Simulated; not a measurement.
Species: neutral protactinium. Configuration: [Hg] 5f2 6p5.75 6d1 7s2 7p0.25 (fractional occupations, a model configuration). Calculated with a radial shooting solver on a logarithmic mesh with Libxc functionals: Dirac Kohn-Sham, LDA (Slater exchange, Perdew-Wang correlation), spin-unpolarised, spherical densities, finite nucleus; open shells are shared between the two j in proportion to 2j + 1; Fermi nuclear charge, rms radius 5.6995 fm.

Unscreened Slater integrals over Kohn-Sham orbitals (cm^-1). Large and small components are both included.

integral          value
F0(7p3/2,7p3/2)   32399
F2(7p3/2,7p3/2)   17417
F0(7p3/2,7p1/2)   34697
G2(7p3/2,7p1/2)   17749
F0(7p3/2,6d5/2)   39153
F2(7p3/2,6d5/2)   14541
G1(7p3/2,6d5/2)   10181
G3(7p3/2,6d5/2)  7178.1
F0(7p3/2,5f7/2)   41925
F2(7p3/2,5f7/2)  7031.5
G2(7p3/2,5f7/2)  1957.8
G4(7p3/2,5f7/2)  1694.1
F0(7p1/2,7p1/2)   37754
F0(7p1/2,6d5/2)   44314
G3(7p1/2,6d5/2)   10983
F0(7p1/2,5f7/2)   48373
G4(7p1/2,5f7/2)  2508.0
F0(6d5/2,6d5/2)   60920
F2(6d5/2,6d5/2)   31160
F4(6d5/2,6d5/2)   20353
F0(6d5/2,5f7/2)   75606
F2(6d5/2,5f7/2)   25817
F4(6d5/2,5f7/2)   14180
G1(6d5/2,5f7/2)   18850
G3(6d5/2,5f7/2)   12992
G5(6d5/2,5f7/2)  9483.1
F0(5f7/2,5f7/2)  125990
F2(5f7/2,5f7/2)   60533
F4(5f7/2,5f7/2)   38772
F6(5f7/2,5f7/2)   28191

Cost: the calculation behind this took 0.2 s (wall time) on one thread (processor not recorded).
